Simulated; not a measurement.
Results of a calculation; reference values are marked as such.
Species: the radon ion Rn+. Configuration: [Hg] 6p5 (the NIST ground configuration). Level of theory: Dirac Kohn-Sham, LDA (Slater exchange, Perdew-Wang correlation), spin-unpolarised, spherical densities, finite nucleus; open shells are shared between the two j in proportion to 2j + 1; Fermi nuclear charge, rms radius 5.6915 fm (a radial shooting solver on a logarithmic mesh with Libxc functionals).

Normalised radial functions P(r) = r R(r) (large component), r in bohr:

r,5p1/2,5d3/2
0.001444,0.0237,0.0001
0.001957,0.0323,0.0002
0.002652,0.0447,0.0004
0.003565,0.0619,0.0007
0.004832,0.0869,0.0015
0.006548,0.1221,0.0032
0.008874,0.1698,0.0066
0.01193,0.2285,0.0134
0.01617,0.2962,0.0272
0.02192,0.3545,0.0537
0.0297,0.3685,0.1011
0.03993,0.2915,0.1750
0.05412,0.0786,0.2780
0.07335,-0.2407,0.3794
0.0994,-0.4968,0.4043
0.1336,-0.4257,0.2577
0.1811,0.0851,-0.0992
0.2455,0.6631,-0.4910
0.3327,0.6155,-0.5621
0.4473,-0.2018,-0.1257
0.6062,-1.1121,0.5991
0.8215,-1.2895,1.0770
1.113,-0.8038,1.0207
1.497,-0.3000,0.6398
2.029,-0.0608,0.2655
2.75,-0.0060,0.0703
3.726,-0.0002,0.0107
5.01,0.0000,0.0008
6.79,0.0000,0.0000

5p1/2: eigenvalue -161.30 eV, 3 radial nodes at r = 0.0587, 0.174, 0.421 bohr, <r> = 0.811 bohr, 90 % of the charge inside 1.16 bohr. 5d3/2: eigenvalue -58.136 eV, 2 radial nodes at r = 0.168, 0.473 bohr, <r> = 1.06 bohr, 90 % of the charge inside 1.56 bohr.

The run behind this took 0.18 s (wall time) on one thread (processor not recorded).
